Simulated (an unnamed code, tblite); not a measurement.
Removing and adding an electron: TiBr2(NMe2)2 (C4H12Br2N2Ti). Charge 0, multiplicity 1. Geometry: PBE0-D4/def2-SVP. The unnamed code, gas phase; energy differences of separate SCF runs; the oxidised species was run as a doublet alone; the reduced species was run as a doublet alone.

```xyz
21

Ti    0.301   -0.491   -1.073
Br   -1.106   -0.545   -2.998
Br    2.322   -1.743   -1.366
N    -0.630   -1.227    0.336
C    -0.967   -2.615    0.123
C    -1.090   -0.677    1.581
H    -0.514   -3.263    0.897
H    -0.592   -2.964   -0.854
H    -2.063   -2.768    0.130
H    -0.808    0.381    1.662
H    -2.191   -0.746    1.663
H    -0.661   -1.221    2.445
N     0.652    1.241   -0.561
C     0.082    2.466   -1.065
C     1.661    1.409    0.461
H    -0.407    3.037   -0.255
H    -0.667    2.252   -1.840
H     0.862    3.113   -1.508
H     2.037    0.432    0.803
H     2.527    1.981    0.080
H     1.254    1.945    1.339
```

The xTB rows come from tblite. HOMO above LUMO, or a gap near zero within one spin, warns that the state may not be the lowest or that an electron is smeared out.

```
             level  −HOMO (eV)  vertical IE (eV)  −LUMO (eV)  vertical EA (eV)  HOMO–LUMO gap (eV)  IE − EA (eV)                                                                   remarks
          GFN1-xTB       10.34             12.93        8.62              5.91                1.72          7.02                                                                         –
          GFN2-xTB       10.13             12.51        8.16              5.52                1.97          6.99                                                                         –
  PBE-D4/def2-TZVP        5.75              8.11        3.01              0.51                2.73          7.59  HOMO above zero (-1 doublet), gap within one spin near zero (+1 doublet)
 PBE0-D4/def2-TZVP        6.97              8.41        2.07              1.05                4.90          7.36                                              HOMO above zero (-1 doublet)
BHLYP-D4/def2-TZVP        8.11              8.45        0.95              1.53                7.16          6.92                                                                         –
```

   A HOMO above zero means that the electron is unbound at that level or that self-interaction error raises the level; the energy of removing that electron tells which. Raw xTB energy differences between charge states are shifted by several eV; the methods need an empirical correction for them. Sets without diffuse functions give affinities that are too small.

Wall times with 21 atoms in the input: PBE-D4/def2-TZVP single point in the unnamed code (3 runs), 15 to 35 s each on 4 threads; BHLYP-D4/def2-TZVP single point in the unnamed code (3 runs), 36 s to 1.7 min each on 4 threads; PBE0-D4/def2-TZVP single point in the unnamed code (3 runs), 32 s to 1.9 min each on 4 threads. They ran on Arm Neoverse V1. Each time covers all that its run computed. The hosts were shared, and the unnamed code was a development build.
